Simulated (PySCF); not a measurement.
The first ionisation energy along the 6p block

Calculated with PySCF 2.14 from differences of total energies of unrestricted determinants, without spin-orbit coupling. Values in eV. The last column holds reference values (NIST; (s) semi-empirical, (t) theoretical, else measured). Unmarked ones compare directly (S terms, centres of terms, or small fine structure); those marked * lie between the lowest fine-structure levels and include a spin-orbit shift.

```json
{"element": "Tl (aug-cc-pVTZ-PP with ECP60MDF, ECP)", "configurations": "[Xe] 4f14 5d10 6s2 6p1 → [Xe] 4f14 5d10 6s2", "UHF": "5.007", "MP2 (valence)": "5.180", "CCSD (valence)": "5.225", "CCSD(T) (valence)": "5.240", "PBE": "5.422", "r2SCAN": "5.499", "reference": "5.464"}
{"element": "Pb (aug-cc-pVTZ-PP with ECP60MDF, ECP)", "configurations": "[Xe] 4f14 5d10 6s2 6p2 → [Xe] 4f14 5d10 6s2 6p1", "UHF": "6.567", "MP2 (valence)": "6.832", "CCSD (valence)": "6.868", "CCSD(T) (valence)": "6.886", "PBE": "6.980", "r2SCAN": "7.095", "reference": "7.417 *"}
{"element": "Bi (aug-cc-pVTZ-PP with ECP60MDF, ECP)", "configurations": "[Xe] 4f14 5d10 6s2 6p3 → [Xe] 4f14 5d10 6s2 6p2", "UHF": "8.219", "MP2 (valence)": "8.571", "CCSD (valence)": "8.580", "CCSD(T) (valence)": "8.603", "PBE": "8.576", "r2SCAN": "8.767", "reference": "7.286 *"}
{"element": "Po (aug-cc-pVTZ-PP with ECP60MDF, ECP)", "configurations": "[Xe] 4f14 5d10 6s2 6p4 → [Xe] 4f14 5d10 6s2 6p3", "UHF": "7.266", "MP2 (valence)": "7.899", "CCSD (valence)": "8.018", "CCSD(T) (valence)": "8.049", "PBE": "8.303", "r2SCAN": "8.249", "reference": "8.418 *"}
{"element": "At (aug-cc-pVTZ-PP with ECP60MDF, ECP)", "configurations": "[Xe] 4f14 5d10 6s2 6p5 → [Xe] 4f14 5d10 6s2 6p4", "UHF": "8.984", "MP2 (valence)": "9.695", "CCSD (valence)": "9.727", "CCSD(T) (valence)": "9.766", "PBE": "9.953", "r2SCAN": "9.930", "reference": "9.318 *"}
{"element": "Rn (aug-cc-pVTZ-PP with ECP60MDF, ECP)", "configurations": "[Rn] → [Xe] 4f14 5d10 6s2 6p5", "UHF": "10.769", "MP2 (valence)": "11.545", "CCSD (valence)": "11.474", "CCSD(T) (valence)": "11.519", "PBE": "11.622", "r2SCAN": "11.680", "reference": "10.748 *"}
```

For Pb, Bi, Po, At a determinant mixes LS terms or the coupling is close to jj, so these rows are model values.

"Valence" correlates the outer s and p shells and, in groups 3 to 12 and the f block, the outer d or f shell, open or full, or the next shell where the ion has no valence electron left; the wider scheme adds the next inner shell.
